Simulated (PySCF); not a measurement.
# Trend along the halogens: MS cations

PBE0 with double-zeta basis sets in PySCF, for the lowest determinant that a PBE0 search found; no spin–orbit coupling. De refers to high-spin ground-configuration atoms (the charge goes to the atom of lower measured ionisation energy or higher electron affinity, which is not always the lowest computed limit). A positive dipole points towards S; it is taken about the centre of mass and depends on that origin.

```json
{"M": "F", "basis": "jorge-DZP-DKH", "charged atom": "S+", "state (unpaired electrons)": "triplet (π ↑↑)", "Re (Å)": "1.547", "ωe (cm⁻¹)": "993", "De (eV)": "3.39", "μ (D)": "2.62"}
{"M": "I", "basis": "cc-pV(D+d)Z/cc-pVDZ-PP", "charged atom": "S+", "state (unpaired electrons)": "triplet (π ↑↑)", "Re (Å)": "2.232", "ωe (cm⁻¹)": "479", "De (eV)": "3.72", "μ (D)": "1.44"}
{"M": "At", "basis": "def2-SVP", "charged atom": "At+", "state (unpaired electrons)": "triplet (π ↑↑)", "Re (Å)": "2.345", "ωe (cm⁻¹)": "427", "De (eV)": "n/a", "μ (D)": "1.27"}
```

The shortest bond is that of SF⁺ (1.547 Å), the longest that of AtS⁺ (2.345 Å).

The rows differ in basis set, which adds steps of its own.

Down a group the atoms grow and get heavier, so bonds lengthen and wavenumbers fall; this series shows no clear exception.

Spin–orbit coupling is left out, which matters for elements this heavy, above all for dissociation energies. For an ion De counts to the pair picked by the measured ionisation energies or electron affinities, which need not be the lowest pair at this level. States were picked by a PBE0 search and need not be the measured ground states.
